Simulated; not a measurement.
Results of a calculation; reference values are marked as such.
Pu, configuration [Rn] 5f6 7s2.

Level of theory: Dirac Kohn-Sham, PBE, spin-unpolarised, spherical densities, point nucleus; open shells are shared between the two j in proportion to 2j + 1; speed of light set to 685.18 atomic units (5 times the physical value, a model run) (a radial shooting solver on a logarithmic mesh with Libxc functionals).

Energy parts (eV):
part                       energy
total                  -737306.42
kinetic                 741695.02
electron-nucleus      -1753497.96
Hartree                 286806.57
exchange-correlation    -12310.05

Orbitals (lengths in bohr, moments of r in powers of bohr; <r^-3> diverges for s and p1/2; r(90%) holds 90 % of the orbital's charge):
orbital     occ.  eigenvalue (eV)  <r^-3>       <r^4>      <r^2>  r(90%)  small-component weight
1s1/2          2        -105558.3       -   2.953e-07  0.0003418  0.0284                4.67e-03
2s1/2          2        -18430.97       -  0.00004581   0.005232   0.102                1.05e-03
2p1/2          2        -17843.20       -  0.00002828   0.003831  0.0908                1.06e-03
2p3/2          4        -17721.36   30370  0.00002888   0.003877  0.0913                1.05e-03
3s1/2          2        -4673.453       -    0.001469    0.03150   0.242                3.67e-04
3p1/2          2        -4385.347       -    0.001270    0.02869   0.234                3.66e-04
3p3/2          4        -4357.674    6931    0.001290    0.02892   0.235                3.64e-04
3d3/2          4        -3822.269    1263   0.0008192    0.02182   0.211                3.61e-04
3d5/2          6        -3814.613    1250   0.0008235    0.02189   0.211                3.61e-04
4s1/2          2        -1188.429       -     0.02803     0.1407   0.503                1.33e-04
4p1/2          2        -1054.545       -     0.02870     0.1409   0.507                1.29e-04
4p3/2          4        -1047.340    1808     0.02909     0.1419   0.509                1.28e-04
4d3/2          4        -798.7530   303.6     0.02993     0.1401   0.515                1.20e-04
4d5/2          6        -796.9306   300.2     0.03007     0.1404   0.515                1.20e-04
4f5/2          6        -452.4721   77.99     0.02990     0.1307   0.516                1.07e-04
4f7/2          8        -451.9366   77.78     0.02997     0.1309   0.516                1.07e-04
5s1/2          2        -256.3818       -      0.4866     0.5901    1.02                4.29e-05
5p1/2          2        -203.9311       -      0.5872     0.6422    1.07                3.94e-05
5p3/2          4        -202.1909   437.0      0.5957     0.6469    1.08                3.92e-05
5d3/2          4        -110.8139   61.20      0.9746     0.8046    1.22                3.17e-05
5d5/2          6        -110.4489   60.47      0.9796     0.8067    1.22                3.16e-05
6s1/2          2         -35.3819       -       13.41      3.040    2.35                9.33e-06
6p1/2          2         -21.2187       -       23.61      3.940    2.71                7.17e-06
6p3/2          4         -20.9626   64.28       24.08      3.978    2.72                7.10e-06
5f5/2    2.57143          -8.0174   7.708       8.530      1.948    2.02                1.56e-05
5f7/2    3.42857          -7.9665   7.678       8.586      1.953    2.02                1.56e-05
7s1/2          2          -3.2278       -        1052      26.13    7.03                9.50e-07

The highest occupied level is 7s1/2 at -3.228 eV. The density falls to 0.001 e/bohr^3 at r = 5.52 bohr.

Run time: the calculation behind this took 0.22 s on one thread (processor not recorded).
